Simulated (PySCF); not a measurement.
Precursor series metal swap MX4 OCH3. Isolated molecules, 0 K electronic values unless said otherwise. One relaxed conformer stands for each flexible species; it need not be the lowest.

Calculation: PySCF with PBE-D3(BJ)/def2-TZVP // BP86-D3(BJ)/def2-SVP. All candidates: neutral, multiplicity 1. 

```yaml
HOMO–LUMO gap: 4.17 eV
HOMO: -7.05 eV
LUMO: -2.88 eV
```

Question: Which member has these values?
A. [Ti(OCH3)4]
B. [Zr(OCH3)4]
C. [Mo(=O)2(OCH3)2]
D. [V(=O)(OCH3)3]

Answer: C, [Mo(=O)2(OCH3)2]. The others give [V(=O)(OCH3)3]: 3.68 eV, -6.42 eV, -2.74 eV; [Zr(OCH3)4]: 5.47 eV, -6.01 eV, -0.54 eV; [Ti(OCH3)4]: 4.41 eV, -6.14 eV, -1.74 eV
